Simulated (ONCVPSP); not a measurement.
## protactinium: one change to an ONCV potential, before and after

ONCVPSP 4.0.1 input, shortened (lines: element, Z, core and valence counts, functional; n l f; lmax; l rc ep ncon nbas qcut; lloc lpopt rc5 dvloc0; l nproj debl; icmod fcfact rcfact), LDA (Perdew-Wang 92), scalar-relativistic:

```
  Pa 91.00   12    7  -001012      upf
    1    0    2.00
    2    0    2.00
    2    1    6.00
    3    0    2.00
    3    1    6.00
    3    2   10.00
    4    0    2.00
    4    1    6.00
    4    2   10.00
    4    3   14.00
    5    0    2.00
    5    1    6.00
    5    2   10.00
    5    3    2.00
    6    0    2.00
    6    1    6.00
    6    2    1.00
    7    0    1.50
    7    1    0.50
    3
    0    2.30    0.00    4    9    4.70
    1    2.55    0.00    4    9    6.50
    2    1.40    0.00    4    9   10.70
    3    2.05    0.00    4    8    9.10
    4    5    1.35    0.00
    0    3    2.10
    1    2    0.90
    2    2    1.40
    3    2    0.50
    3    4.00    1.30
```

Change: f: qcut 12.9.

Cutoffs: the cutoffs (Ha) at which the residual kinetic energy of the hardest occupied pseudo-wave falls to 1 and 0.1 mHa per electron; they do not see the model core or the augmentation charge, which bear on the density cutoff. Errors are all-electron minus pseudo energies relative to the spin-unpolarised reference configuration.

Q: Predict the effect on cutoff, ghosts and configuration errors.

A: The potential gets harder (42 Ha and 48 Ha → 46 Ha and 53 Ha); both files keep a bound ghost (s); of the 4 tests that both files solve, the error grows in 0 and shrinks in 1 by more than 15 % and 0.3 meV (median size 5.9 → 5.8 meV). The waves are optimised to have the least kinetic energy above qcut, so the cutoff follows it (qcut²/2 in Ha).

| quantity | base | changed |
| --- | --- | --- |
| cutoff, loose | 42 Ha | 46 Ha |
| cutoff, tight | 48 Ha | 53 Ha |
| loose cutoff by channel | s 8.6 Ha, p 11 Ha, d 42 Ha, f 30 Ha | s 8.6 Ha, p 11 Ha, d 42 Ha, f 46 Ha |
| bound ghosts | s | s |
| GHOST(+) flags under 300 eV | p at 22.7 eV | p at 22.7 eV |
| error for 5d10 5f2 6s2 6p6 6d1 7s2 7p0, meV [ΔE -1.56 eV] | +0.6 | +0.6 |
| error for 5d10 5f2 6s2 6p6 6d1 7s1 7p0, meV [ΔE 5.24 eV] | -2.9 | -2.9 |
| error for 5d10 5f2 6s2 6p6 6d1 7s0 7p0, meV [ΔE 17.35 eV] | -8.9 | -8.6 |
| error for 5d10 5f1 6s2 6p6 6d2 7s1 7p0, meV [ΔE 6.73 eV] | +111 | +60 |
| s: phases at 2.33 bohr within 0.05 rad from the reference energy up to (Ha; the scan ends near 5) | to the end of the scan | to the end of the scan |
| p: phases at 2.59 bohr within 0.05 rad from the reference energy up to (Ha; the scan ends near 5) | 0.8 | 0.8 |
| d: phases at 1.42 bohr within 0.05 rad from the reference energy up to (Ha; the scan ends near 5) | to the end of the scan | to the end of the scan |
| f: phases at 2.08 bohr within 0.05 rad from the reference energy up to (Ha; the scan ends near 5) | to the end of the scan | to the end of the scan |
| rms error of d²Exc/dni dnj with the model core, mHa | 1.34 | 1.28 |

 A true bound ghost makes a file unfit for plane-wave use even where its test errors are small: the radial tests pick states by their node count and pass the ghost by.

Run times: of two timed runs behind this, the shorter took 7.5 s of wall time and the longer 7.6 s, on one thread (processor not recorded).
